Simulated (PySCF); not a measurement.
**What settings do to a single point of [Dy(CO3)2]−**

The sound run of [Dy(CO3)2]− (singlet in the valence; each metal's 4f electrons, 9 of them, lie in its core potential, out of spins and levels) uses PySCF 2.14.0, RKS PBE, Dy lcecp-1-SVP with ECP55, O def2-SVP, C def2-SVP; non-relativistic Hamiltonian with scalar-relativistic core potentials where named; density fitting; no spin-orbit coupling, grid (50, 194), threshold 1e-8 Eh and 55 cycles, at the relaxed geometry:

```xyz
9

Dy    0.0000    0.0000    0.0000
O     0.8004    0.8004    1.8646
O    -0.8004   -0.8004    1.8646
C     0.0000    0.0000    2.6315
O     0.0000    0.0000    3.8533
O     0.8004   -0.8004   -1.8646
O    -0.8004    0.8004   -1.8646
C     0.0000    0.0000   -2.6315
O     0.0000    0.0000   -3.8533
```

There Dy1 has a Mulliken charge of 0.82 e and the dipole about the centre of mass is 0.00 D. Each run below changes one thing and starts from free metal ions and neutral atoms unless it says otherwise; with 55 cycles, smearing, a level shift and second-order steps follow where DIIS fails, and their cycles count. Energy shifts count from the sound run. On f atoms grids over 110 angular points are at least (60, 302).

```
                             change        outcome  cycles  energy shift (eV)  largest force component (eV/Å)  charge on Dy1 (e)  dipole about the centre of mass (D)
                    threshold 0.001      converged       7             0.0001                            0.03               0.83                                 0.00
             all coordinates × 0.94      converged       9               1.90                            8.62               0.62                                 0.00
spin (2S) set to 8, limit 84 cycles  not converged      84                  –                               –                  –                                    –
                      cycle limit 5  not converged       5                  –                               –                  –                                    –
                     grid (40, 110)      converged      10             0.0328                            0.13               0.82                                 0.00
```

Question: How does the run with this change end: start from a density of up to 30 smeared cycles (not counted)?

Answer: outcome converged, cycles 8, energy shift (eV) 0.0000, largest force component (eV/Å) 0.00, charge on Dy1 (e) 0.82, dipole about the centre of mass (D) 0.00.

Forces carry noise of the integration grid, about 0.01 to 0.03 eV/Å.

An lcecp potential fixes the number of 4f electrons, so in runs with it no electron can move into or out of that shell.

Run times: 8 timed runs behind this (inputs of 9 atoms; 2 unconverged or failed) lasted 1.6 to 33 s of wall time each (median 4.8 s), on 4 threads of Arm Neoverse V2. The hosts were shared with other jobs.
